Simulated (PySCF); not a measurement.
**Structure from 2D NMR**

Compound of formula C5H10F2OSi. Correlations simulated from computed shifts and the bond graph:

HSQC (one-bond C–H):
```csv
δH,δC
5.87,109.5
4.28,83.8
4.10,64.3
1.30,26.7
0.76,17.0
0.70,17.0
```

COSY cross peaks (H two or three bonds apart, from the bond graph; peaks can be absent where the dihedral angle is near 90°):
```csv
δH,δH
5.87,4.28
4.42,4.28
4.42,4.24
4.42,0.76
4.42,0.70
4.28,4.24
4.24,0.76
4.24,0.70
4.10,1.30
4.10,0.76
4.10,0.70
0.76,0.70
```

HMBC (two and three bonds, from the bond graph):
```csv
δH,δC
5.87,"83.8, 64.3"
4.42,"109.5, 83.8, 64.3, 17.0"
4.28,"109.5, 17.0"
4.24,"109.5, 83.8, 64.3, 17.0"
4.10,"109.5, 26.7, 17.0"
1.30,"64.3, 17.0"
0.76,"83.8, 64.3, 26.7"
0.70,"83.8, 64.3, 26.7"
```

[PySCF 2.14: structure optimised with PBE0-D3(BJ)/def2-SVP; σ from GIAO-PBE0/pcSseg-1; single conformer; averaged over atoms made equivalent by symmetry, fast rotation or ring inversion; no solvent model; no relativistic terms]

Shifts are taken against calculated references (same method and geometry level): 1H and 13C against TMS.

Exchangeable hydrogens are left out of these lists.

Work out the connectivity.

Results:

`C[C@@H]1C[SiH2][C@@H](F)[C@@H](F)O1`.

Atoms are numbered as in `[CH3:1][C@@H:2]1[CH2:3][SiH2:4][C@@H:5]([F:6])[C@@H:7]([F:8])[O:9]1`; H(Xn) means a hydrogen on atom n. Ha(C3), Ha(Si4) are cis to C1 on the ring; Hb(C3), Hb(Si4) are trans to C1 on the ring.

δC 109.5 is C7, an sp3 CH bonded to F and O (δH 5.87). δC 83.8 is C5, an sp3 CH bonded to F and Si (δH 4.28). δC 64.3 is C2, an sp3 CH bonded to O (δH 4.10). δC 26.7 is C1, a methyl carbon (δH 1.30). δC 17.0 is C3, an sp3 CH2 bonded to Si (δH 0.70, 0.76). COSY links 5.87–4.28, 4.42–4.28, 4.42–4.24, 4.42–0.76, 4.42–0.70, 4.28–4.24.

This is the structure that produced the data.

Shifts are as computed. Against solution values, carbons near 30 ppm lie about +2 ppm off and those near 130 ppm about +5 ppm. Of 1211 compounds with measured shifts, 218 miss one by over three times the rms of a fit or turn the order of signals round; such compounds aren't used in these exercises.

Cost: the PBE0/pcSseg-1 NMR shielding run behind this (19 atoms in its input) took 48 s on one thread of Arm Neoverse V1, with a peak memory of 0.98 GiB. The host was shared with other jobs.
